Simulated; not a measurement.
Here is a job for the program.
Input:
```yaml
crystal:
  periodic: [false, false, false]
  atoms:
    - {symbol: F, position_ang: [-1.93329424, -1.01662280, -0.00233973]}
    - {symbol: C, position_ang: [-1.22830140, 0.02741489, -0.00872075]}
    - {symbol: F, position_ang: [-1.88585171, 1.10186364, -0.02477562]}
    - {symbol: I, position_ang: [0.78758721, -0.01757843, 0.00559175]}
basis:
  gaussian:
    orbitals: STO-3G
hamiltonian:
  xc: hse06
total_charge: 1
```

Question: What does this run give for the number of basis functions, total energy?

Answer: 
The number of basis functions is 42 and the total energy comes out as -7086.5358 Eh.
